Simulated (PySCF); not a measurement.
CH5BCl2O, neutral, multiplicity 1. Atoms are numbered in the order given.

```xyz
10

B     -0.0857     0.3214     0.0000
Cl    -0.2414    -0.6874     1.5444
Cl    -0.2414    -0.6874    -1.5444
C     -0.8179     1.7163     0.0000
H     -0.5674     2.3090    -0.8946
H     -0.5674     2.3090     0.8946
H     -1.9089     1.5615     0.0000
O      1.5934     0.6252     0.0000
H      1.9204     0.1429    -0.7832
H      1.9204     0.1429     0.7832
```

Geometry optimised at B3LYP-D3(BJ)/def2-SVP. The structure was generated by enumeration; whether it is a known compound was not checked.

Method: B3LYP-D3(BJ)/def2-SVP run with PySCF.

Frequencies are harmonic and unscaled.

Question: List the normal modes with their intensities. (An estimate is asked for; the answer gives what the named calculation found.)

Answer: 
| mode | ν (cm⁻¹) | IR (km/mol) | moving atoms (share of kinetic energy) |
|---|---|---|---|
| 1 | 190 | 40.9 | H 95 % |
| 2 | 206 | 2.8 | Cl 56 %, O 21 %, C 12 %, H 11 % |
| 3 | 208 | 5.1 | H 90 % |
| 4 | 235 | 0.1 | H 33 %, O 29 %, Cl 21 %, C 17 % |
| 5 | 294 | 0.0 | Cl 39 %, H 26 %, O 15 %, C 14 % |
| 6 | 296 | 6.8 | O 36 %, Cl 30 %, H 20 %, C 13 % |
| 7 | 319 | 7.2 | O 35 %, Cl 27 %, H 17 %, C 12 %, B 9 % |
| 8 | 433 | 109.6 | B 45 %, O 19 %, C 16 %, H 11 %, Cl 9 % |
| 9 | 531 | 25.2 | B 37 %, Cl 34 %, C 13 %, H 13 % |
| 10 | 606 | 111.0 | B 40 %, H 33 %, Cl 21 % |
| 11 | 726 | 319.9 | H 78 %, O 15 % |
| 12 | 830 | 2.8 | H 81 %, C 11 % |
| 13 | 900 | 65.2 | H 60 %, C 23 %, B 16 % |
| 14 | 1020 | 194.4 | H 46 %, B 40 %, C 11 % |
| 15 | 1077 | 139.4 | B 64 %, H 24 %, C 10 % |
| 16 | 1344 | 61.0 | H 67 %, C 28 % |
| 17 | 1440 | 2.2 | H 96 % |
| 18 | 1442 | 0.4 | H 96 % |
| 19 | 1585 | 84.7 | H 93 % |
| 20 | 3030 | 4.4 | H 97 % |
| 21 | 3114 | 18.1 | H 91 %, C 9 % |
| 22 | 3116 | 10.1 | H 91 %, C 9 % |
| 23 | 3660 | 55.9 | H 96 % |
| 24 | 3743 | 181.5 | H 93 % |
